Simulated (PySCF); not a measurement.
PySCF input (MN15/def2-TZVPD):

```python
from pyscf import gto, scf, dft

mol = gto.M(
    atom='''
    C     1.40089610   -0.12771822   -0.08619572
    C     0.22142190   -0.01764924   -0.01156384
    O    -1.12368377    0.14763239    0.10582275
    H     2.46176120   -0.23306503   -0.15847468
    H    -1.61110123   -0.55826995    0.59022957
    H    -1.59509782    0.48248062   -0.69177949
    ''',
    basis='def2-tzvpd',
    charge=1,
    spin=0,
    verbose=4,
)

mf = dft.RKS(mol, xc='mn15').density_fit(auxbasis='def2-universal-jkfit')
mf.grids.level = 4
mf.conv_tol = 1e-9
mf.max_cycle = 100
mf.max_memory = 1500
mf.kernel()
if not mf.converged:
    mf = mf.newton()
    mf.kernel(mf.make_rdm1())
mf.analyze()
```

End of the output:

```
Extra cycle  E= -152.687388751949  delta_E= -1.02e-11  |g|= 6.59e-06  |ddm|= 1.35e-05
converged SCF energy = -152.687388751949
**** SCF Summaries ****
Total Energy =                        -152.687388751948845
Nuclear Repulsion Energy =              64.623389817745888
One-electron Energy =                 -328.396339517573836
Two-electron Energy =                  111.085560947879117
Two-electron Coulomb Energy =          131.108696227964089
DFT Exchange-Correlation Energy =      -20.023135280084976
HOMO-LUMO gap [eV] =                     9.237144563321344
**** MO energy ****
MO #1   energy= -19.2626545555446  occ= 2
MO #2   energy= -10.3371924745943  occ= 2
MO #3   energy= -10.2865930445753  occ= 2
MO #4   energy= -1.50095449848514  occ= 2
MO #5   energy= -1.05947423616611  occ= 2
MO #6   energy= -0.995412015721609 occ= 2
MO #7   energy= -0.971713375175263 occ= 2
MO #8   energy= -0.819665306988146 occ= 2
MO #9   energy= -0.774294325051539 occ= 2
MO #10  energy= -0.5724438824566   occ= 2
MO #11  energy= -0.555666663484684 occ= 2
MO #12  energy= -0.216207859124914 occ= 0
MO #13  energy= -0.165483439123012 occ= 0
MO #14  energy= -0.133092248101564 occ= 0
MO #15  energy= -0.117544690453432 occ= 0
MO #16  energy= -0.0880400644231969 occ= 0
MO #17  energy= -0.0643306318963605 occ= 0
MO #18  energy= -0.0567113306274279 occ= 0
MO #19  energy= -0.0446560791506933 occ= 0
MO #20  energy= -0.0342838795760311 occ= 0
MO #21  energy= -0.0158973984495137 occ= 0
MO #22  energy= 0.0230739172790698 occ= 0
MO #23  energy= 0.0237684297050816 occ= 0
MO #24  energy= 0.0285690145669309 occ= 0
MO #25  energy= 0.0685826175144499 occ= 0
MO #26  energy= 0.0822101756423733 occ= 0
MO #27  energy= 0.0989073952725833 occ= 0
MO #28  energy= 0.112722207973897  occ= 0
MO #29  energy= 0.115110257056641  occ= 0
MO #30  energy= 0.11745347194669   occ= 0
MO #31  energy= 0.125909258747894  occ= 0
MO #32  energy= 0.140535082702975  occ= 0
MO #33  energy= 0.152497346243887  occ= 0
MO #34  energy= 0.171266546308906  occ= 0
MO #35  energy= 0.176901517174394  occ= 0
MO #36  energy= 0.181499472583354  occ= 0
MO #37  energy= 0.229943386122617  occ= 0
MO #38  energy= 0.230467771709952  occ= 0
MO #39  energy= 0.237984567554889  occ= 0
MO #40  energy= 0.242066236962937  occ= 0
MO #41  energy= 0.255041890559217  occ= 0
MO #42  energy= 0.260623946275105  occ= 0
MO #43  energy= 0.31855836687758   occ= 0
MO #44  energy= 0.327375864753806  occ= 0
MO #45  energy= 0.34616891044571   occ= 0
MO #46  energy= 0.354246981857722  occ= 0
MO #47  energy= 0.369800542992512  occ= 0
MO #48  energy= 0.391140081316053  occ= 0
MO #49  energy= 0.463256631215332  occ= 0
MO #50  energy= 0.466521690215449  occ= 0
MO #51  energy= 0.51119465179378   occ= 0
MO #52  energy= 0.513665999721332  occ= 0
MO #53  energy= 0.51616267632457   occ= 0
MO #54  energy= 0.553187339211441  occ= 0
MO #55  energy= 0.579948136401592  occ= 0
MO #56  energy= 0.589350604521438  occ= 0
MO #57  energy= 0.599025162585177  occ= 0
MO #58  energy= 0.625355619685615  occ= 0
MO #59  energy= 0.645020506114958  occ= 0
MO #60  energy= 0.679720799646132  occ= 0
MO #61  energy= 0.691014487428786  occ= 0
MO #62  energy= 0.739230127596823  occ= 0
MO #63  energy= 0.805768618552129  occ= 0
MO #64  energy= 0.827514664175855  occ= 0
MO #65  energy= 0.850096571098995  occ= 0
MO #66  energy= 0.906527081255675  occ= 0
MO #67  energy= 0.946587841020556  occ= 0
MO #68  energy= 0.960143740516614  occ= 0
MO #69  energy= 1.09075630330816   occ= 0
MO #70  energy= 1.14423919861354   occ= 0
MO #71  energy= 1.25618187210318   occ= 0
MO #72  energy= 1.33388685304017   occ= 0
MO #73  energy= 1.33978243379121   occ= 0
MO #74  energy= 1.36984553972595   occ= 0
MO #75  energy= 1.38873055685663   occ= 0
MO #76  energy= 1.49287310928218   occ= 0
MO #77  energy= 1.51321497897926   occ= 0
MO #78  energy= 1.58007387876952   occ= 0
MO #79  energy= 1.62980793944355   occ= 0
MO #80  energy= 1.6433277975307    occ= 0
MO #81  energy= 1.65688097327198   occ= 0
MO #82  energy= 1.65800530552708   occ= 0
MO #83  energy= 1.71104189350292   occ= 0
MO #84  energy= 1.77645553111469   occ= 0
MO #85  energy= 1.87488454852607   occ= 0
MO #86  energy= 1.96327771166806   occ= 0
MO #87  energy= 2.04032694729923   occ= 0
MO #88  energy= 2.07971602133998   occ= 0
MO #89  energy= 2.124037849074     occ= 0
MO #90  energy= 2.22624532633289   occ= 0
MO #91  energy= 2.23834907948445   occ= 0
MO #92  energy= 2.25301580601565   occ= 0
MO #93  energy= 2.26547597993729   occ= 0
MO #94  energy= 2.34460257485267   occ= 0
MO #95  energy= 2.38312304253365   occ= 0
MO #96  energy= 2.48393240604967   occ= 0
MO #97  energy= 2.50178094238943   occ= 0
MO #98  energy= 2.52796261594495   occ= 0
MO #99  energy= 2.53097380739851   occ= 0
MO #100 energy= 2.59488368326337   occ= 0
MO #101 energy= 2.61942082741591   occ= 0
MO #102 energy= 2.65405853854025   occ= 0
MO #103 energy= 2.68354117351584   occ= 0
MO #104 energy= 2.71045264768975   occ= 0
MO #105 energy= 2.74465324560449   occ= 0
MO #106 energy= 2.78014012122791   occ= 0
MO #107 energy= 2.80389231661017   occ= 0
[...]
```
